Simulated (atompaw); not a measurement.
Np: PAW (atompaw) pseudisation with PBEsol, non-relativistic reference atom.

Input for atompaw 4.2.0.5:

```
Np 93
GGA-PBESOL loggrid 2001 logderivrange -4 5 226
7 7 6 5 0 0
7 0 0.5
7 1 0
6 2 1
5 3 4
0 0 0
c
c
c
c
c
c
v
c
c
c
c
v
v
c
c
c
v
c
v
3
3.00 2.65 2.35 1.60
y
-0.4
n
n
y
0.75
n
y
-0.15
n
custom rrkj vanderbiltortho sinc
bessel
3.00
3.00
2.80
3.00
2.35
2.35
3.00
1.30
PWSCFOUT
UPFDX 0.0125d0 UPFXMIN -7.d0 UPFZMESH 93.d0
END
```

Command:

```bash
atompaw < Np.input > Np.log
```

The program printed (summary file):

```
[... start of the log left out ...]
         rc =    3.0198416647926356
        irc =         1529
   rc_shape =    2.6650916789977268
    rc_vloc =    2.3520142229484464
    rc_core =    1.6054867671782285
   Vloc: truncated form - Vps(r)=A.sin(qr)/r for r<rc
   Projector type: RRKJ pseudization + Vanderbilt ortho.
   Sinc^2 compensation charge shape zeroed at   2.6651E+00

 Number of basis functions     8
 No.   n  nodes  l      Energy         Cp coeff         Occ
  1    7    6    0   -0.7570489E+00  0.1054973E+01  0.5000000E+00
  2  999    7    0   -0.4000000E+00  0.2248095E+01  0.0000000E+00
  3    6    4    1   -0.2322692E+01  0.2348274E+00  0.6000000E+01
  4    7    5    1   -0.5472344E+00 -0.4714175E+01  0.0000000E+00
  5    6    3    2   -0.8816563E+00 -0.4213386E+02  0.1000000E+01
  6  999    4    2    0.7500000E+00 -0.1226215E+02  0.0000000E+00
  7    5    1    3   -0.1466135E+01 -0.3107602E+01  0.4000000E+01
  8  999    2    3   -0.1500000E+00 -0.4251795E+00  0.0000000E+00

 Eigenvalues of overlap operator (in the basis of projectors):
    1       -1.40138062E-04
    2        1.11044713E-01
    3        3.40838027E-01
    4        3.36022888E+00
    5        9.70875801E+00
    6        1.11275651E+01
    7        1.01785547E+02
    8        1.82576728E+02

The overlap operator has at least one negative eigenvalue!
It might be not positive definite...
Program is stopping.
This probably means that your projectors are too similar
or that your PAW basis is incomplete.
Advice: try to change your input parameters (f.i. : reference energies).
```

The run stopped because the overlap operator built from these waves and projectors is not positive definite.

The run took about 0.5 s on one core of a shared server CPU.
